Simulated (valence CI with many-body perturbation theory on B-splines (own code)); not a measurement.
# E1 line list for Cf XCII

Computed by valence CI with perturbative core correlation (CI+MBPT): five valence electrons over a frozen Dirac-Fock core [He], radial functions for each j: 9 s, 9 p, 8 d, 6 f, 3 g, 1 h, with the one-electron correlation potential Σ1 (screened to all orders), the two-electron term Σ2, the three-electron term Σ3, Breit, model QED; selected single and double excitations, second order for the rest (own B-spline code, finite nucleus).

The last digits are not significant, and no measured levels were compared; by estimate large intervals hold to a few tenths of a per cent, small ones and those within an open d or f shell to about a per cent. Among the levels kept, up to 1500 cm⁻¹ of a level comes from second order outside the variational space, and about a tenth of that is noise between levels of different J, which matters for small intervals.

Lines 1 to 50 of 278 in falling wavelength, among levels below 189060 × 10³ cm⁻¹, chosen from the strongest by gf and those to the six lowest levels. Wavelengths and rates use the calculated energies. Electric multipoles are in the length gauge, E1 and E2 with the static RPA response of the core. Weak lines are less certain than strong ones. Lines between different terms over intervals too small for the method are left out, as are lines whose strength nearly cancels. The highest levels of a list are the least certain.

Levels are named by their leading jj configuration (3d3/2^4 stands for four electrons in 3d with j = 3/2), which in mixed levels can hold well under half, so a name can repeat and another be missing. Letters in brackets count levels of one name in rising energy.

| λ vac (Å) | Upper | Lower | A (s⁻¹) | log gf | Branch % |
| --- | --- | --- | --- | --- | --- |
| 138.1 | (2s^2 2p1/2^2 4f7/2) J=7/2 | (2s^2 2p1/2^2 4d5/2) J=5/2 | 9.52e+09 | -0.66 | 0.0 |
| 78.30 | (2s^2 2p1/2^2 4f5/2) J=5/2 | (2s^2 2p1/2 2p3/2 3d5/2) J=3/2 [b] | 1.42e+10 | -1.11 | 0.0 |
| 71.68 | (2s^2 2p1/2^2 4f5/2) J=5/2 | (2s^2 2p1/2^2 4d3/2) J=3/2 | 3.28e+10 | -0.82 | 0.0 |
| 59.43 | (2s^2 2p1/2^2 4d5/2) J=5/2 | (2s^2 2p1/2^2 4p3/2) J=3/2 | 1.87e+11 | -0.23 | 0.0 |
| 25.96 | (2s 2p1/2^2 2p3/2 3d5/2) J=9/2 | (2s^2 2p1/2 2p3/2 3d5/2) J=7/2 [a] | 4.01e+11 | -0.39 | 27.7 |
| 25.89 | (2s 2p1/2^2 2p3/2 3d5/2) J=7/2 | (2s 2p1/2^2 2p3/2 3p3/2) J=5/2 [a] | 3.26e+11 | -0.58 | 0.0 |
| 25.58 | (2s 2p1/2^2 2p3/2 3p3/2) J=7/2 | (2s^2 2p1/2 2p3/2 3p3/2) J=5/2 [a] | 1.20e+11 | -1.02 | 0.6 |
| 25.08 | (2s 2p1/2^2 2p3/2 3d5/2) J=3/2 | (2s 2p1/2^2 2p3/2 3p3/2) J=1/2 [a] | 2.05e+11 | -1.11 | 0.0 |
| 25.07 | (2s^2 2p1/2 2p3/2 3d5/2) J=7/2 [b] | (2s^2 2p1/2 2p3/2 3p3/2) J=5/2 [b] | 4.56e+11 | -0.46 | 0.0 |
| 24.90 | (2s^2 2p1/2^2 3d5/2) J=5/2 | (2s^2 2p1/2^2 3p3/2) J=3/2 | 5.89e+11 | -0.48 | 0.0 |
| 24.86 | (2s 2p1/2^2 2p3/2 3d5/2) J=5/2 | (2s^2 2p1/2 2p3/2 3d5/2) J=3/2 [a] | 2.15e+11 | -0.92 | 0.0 |
| 24.81 | (2s 2p1/2^2 2p3/2 3d5/2) J=7/2 | (2s^2 2p1/2 2p3/2 3d5/2) J=5/2 [b] | 1.31e+11 | -1.01 | 0.0 |
| 24.65 | (2s^2 2p1/2 2p3/2 3d5/2) J=9/2 | (2s^2 2p1/2 2p3/2 3p3/2) J=7/2 | 6.01e+11 | -0.26 | 37.0 |
| 24.61 | (2s 2p1/2^2 2p3/2 3p3/2) J=5/2 [a] | (2s^2 2p1/2 2p3/2 3p3/2) J=3/2 [b] | 3.09e+11 | -0.77 | 0.0 |
| 24.46 | (2s 2p1/2^2 2p3/2 3d5/2) J=9/2 | (2s 2p1/2^2 2p3/2 3p3/2) J=7/2 | 1.76e+11 | -0.80 | 12.2 |
| 24.12 | (2s^2 2p1/2 2p3/2 3d5/2) J=7/2 [a] | (2s^2 2p1/2 2p3/2 3p3/2) J=5/2 [a] | 5.45e+11 | -0.42 | 0.2 |
| 24.05 | (2s^2 2p1/2 2p3/2 3d5/2) J=5/2 [a] | (2s^2 2p1/2 2p3/2 3p3/2) J=3/2 [a] | 4.08e+11 | -0.67 | 0.0 |
| 24.01 | (2s 2p1/2^2 2p3/2 3d5/2) J=5/2 | (2s 2p1/2^2 2p3/2 3p3/2) J=3/2 [a] | 1.60e+11 | -1.08 | 0.0 |
| 23.70 | (2s^2 2p1/2 2p3/2 3d5/2) J=3/2 [a] | (2s^2 2p1/2 2p3/2 3p3/2) J=1/2 [a] | 3.95e+11 | -0.88 | 0.0 |
| 23.16 | (2s 2p1/2^2 2p3/2 3d5/2) J=3/2 | (2s 2p1/2^2 2p3/2 3p3/2) J=3/2 [a] | 3.26e+11 | -0.98 | 0.0 |
| 23.13 | (2s 2p1/2^2 2p3/2^2) J=5/2 | (2s^2 2p1/2 2p3/2^2) J=5/2 | 4.25e+10 | -1.69 | 0.1 |
| 23.00 | (2s^2 2p1/2 2p3/2 3d5/2) J=7/2 [b] | (2s^2 2p1/2 2p3/2 3p3/2) J=7/2 | 1.62e+11 | -0.99 | 0.0 |
| 22.34 | (2s 2p1/2^2 2p3/2^2) J=5/2 | (2s^2 2p1/2 2p3/2^2) J=3/2 | 5.62e+10 | -1.60 | 0.1 |
| 20.33 | (2s 2p1/2^2 2p3/2^2) J=1/2 | (2s^2 2p1/2 2p3/2^2) J=1/2 | 1.37e+11 | -1.77 | 0.1 |
| 17.72 | (2s 2p1/2^2 2p3/2^2) J=3/2 | (2s^2 2p1/2 2p3/2^2) J=5/2 | 1.64e+11 | -1.51 | 0.0 |
| 17.43 | (2s^2 2p1/2^2 4d3/2) J=3/2 | (2s^2 2p1/2^2 4p1/2) J=1/2 | 3.74e+12 | -0.17 | 0.2 |
| 17.26 | (2s 2p1/2^2 2p3/2^2) J=3/2 | (2s^2 2p1/2 2p3/2^2) J=3/2 | 4.61e+10 | -2.08 | 0.0 |
| 17.08 | (2s^2 2p1/2 2p3/2 3d5/2) J=3/2 [b] | (2s^2 2p1/2^2 4p1/2) J=1/2 | 2.15e+12 | -0.42 | 0.1 |
| 16.87 | (2s^2 2p1/2^2 4p3/2) J=3/2 | (2s^2 2p1/2^2 4s) J=1/2 | 7.29e+12 | 0.09 | 4.5 |
| 7.465 | (2s 2p1/2^2 2p3/2 3p3/2) J=5/2 [a] | (2s 2p1/2^2 2p3/2 3s) J=3/2 [b] | 1.75e+12 | -1.06 | 0.0 |
| 7.345 | (2s^2 2p1/2^2 4f5/2) J=5/2 | (2s 2p1/2^2 2p3/2 3p1/2) J=3/2 [b] | 3.32e+12 | -0.79 | 0.5 |
| 7.331 | (2s^2 2p1/2 2p3/2 3d3/2) J=5/2 [b] | (2s^2 2p1/2 2p3/2 3p1/2) J=3/2 [b] | 1.11e+13 | -0.27 | 0.2 |
| 7.304 | (2s^2 2p1/2 2p3/2 3d3/2) J=3/2 [b] | (2s^2 2p1/2 2p3/2 3p1/2) J=3/2 [b] | 1.11e+13 | -0.45 | 0.2 |
| 7.236 | (2s^2 2p1/2 2p3/2 3d3/2) J=1/2 [b] | (2s^2 2p1/2 2p3/2 3p1/2) J=3/2 [b] | 1.33e+13 | -0.68 | 0.2 |
| 7.157 | (2s 2p1/2^2 2p3/2 3d3/2) J=5/2 [a] | (2s 2p1/2^2 2p3/2 3p1/2) J=3/2 [a] | 9.04e+12 | -0.38 | 1.6 |
| 7.145 | (2s 2p1/2^2 2p3/2 3d3/2) J=5/2 [a] | (2s 2p1/2^2 2p3/2 3p1/2) J=5/2 | 1.04e+13 | -0.32 | 1.8 |
| 7.145 | (2s 2p1/2^2 2p3/2 3p3/2) J=3/2 [a] | (2s 2p1/2^2 2p3/2 3s) J=3/2 [a] | 1.46e+13 | -0.35 | 0.9 |
| 7.139 | (2s^2 2p1/2 2p3/2 3d3/2) J=5/2 [a] | (2s^2 2p1/2 2p3/2 3p1/2) J=5/2 | 4.43e+12 | -0.69 | 0.7 |
| 7.136 | (2s 2p1/2^2 2p3/2 3d3/2) J=3/2 [b] | (2s 2p1/2^2 2p3/2 3p1/2) J=3/2 [b] | 8.45e+12 | -0.59 | 0.8 |
| 7.132 | (2s 2p1/2^2 2p3/2 3d3/2) J=3/2 [b] | (2s 2p1/2^2 2p3/2 3p1/2) J=1/2 | 1.07e+13 | -0.48 | 1.1 |
| 7.124 | (2s^2 2p1/2^2 3d3/2) J=3/2 | (2s^2 2p1/2^2 3p1/2) J=1/2 | 1.95e+13 | -0.23 | 2.3 |
| 7.117 | (2s 2p1/2^2 2p3/2 3d3/2) J=3/2 [a] | (2s 2p1/2^2 2p3/2 3p1/2) J=3/2 [a] | 1.57e+13 | -0.32 | 1.4 |
| 7.105 | (2s 2p1/2^2 2p3/2 3d3/2) J=3/2 [a] | (2s 2p1/2^2 2p3/2 3p1/2) J=5/2 | 4.11e+12 | -0.91 | 0.4 |
| 7.104 | (2s 2p1/2^2 2p3/2 3d3/2) J=7/2 | (2s 2p1/2^2 2p3/2 3p1/2) J=5/2 | 1.95e+13 | 0.07 | 7.5 |
| 7.103 | (2s^2 2p1/2 2p3/2 3p3/2) J=1/2 [a] | (2s^2 2p1/2 2p3/2 3s) J=3/2 [b] | 6.54e+12 | -1.00 | 15.8 |
| 7.100 | (2s^2 2p1/2 2p3/2 3d3/2) J=5/2 [a] | (2s^2 2p1/2 2p3/2 3p1/2) J=3/2 [a] | 1.51e+13 | -0.17 | 2.5 |
| 7.093 | (2s^2 2p1/2 2p3/2 3d3/2) J=3/2 [a] | (2s^2 2p1/2 2p3/2 3p1/2) J=3/2 [a] | 7.36e+12 | -0.65 | 0.4 |
| 7.085 | (2s^2 2p1/2 2p3/2 3p3/2) J=3/2 [a] | (2s^2 2p1/2 2p3/2 3s) J=3/2 [b] | 1.54e+13 | -0.33 | 35.7 |
| 7.075 | (2s^2 2p1/2 2p3/2 3d3/2) J=7/2 | (2s^2 2p1/2 2p3/2 3p1/2) J=5/2 | 1.98e+13 | 0.07 | 8.5 |
| 7.074 | (2s^2 2p1/2 2p3/2 3d3/2) J=3/2 [a] | (2s^2 2p1/2 2p3/2 3p1/2) J=1/2 | 1.10e+13 | -0.48 | 0.6 |

Cost: the run behind this took 2.4 min on one thread of Arm Neoverse V2. The host was shared, so the time is rough.
